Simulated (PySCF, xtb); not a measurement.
CHAlFNO2, SMILES [F][Al]([OH])[N]=C=O.

xtb with GFN2-xTB at its own geometry gives an orbital gap of 4.56 eV and a dipole moment of 3.25 D.

Geometry: B3LYP-D3(BJ)/def2-SVP. The structure was generated by enumeration; whether it is a known compound was not checked. Other conformers were not sampled.

Task: What does PySCF with PBE/def2-TZVP give? (An estimate is asked for; the answer gives what the named calculation found.)

Result: gap 5.73 eV (levels -7.53 and -1.80 eV), dipole 2.10 D.
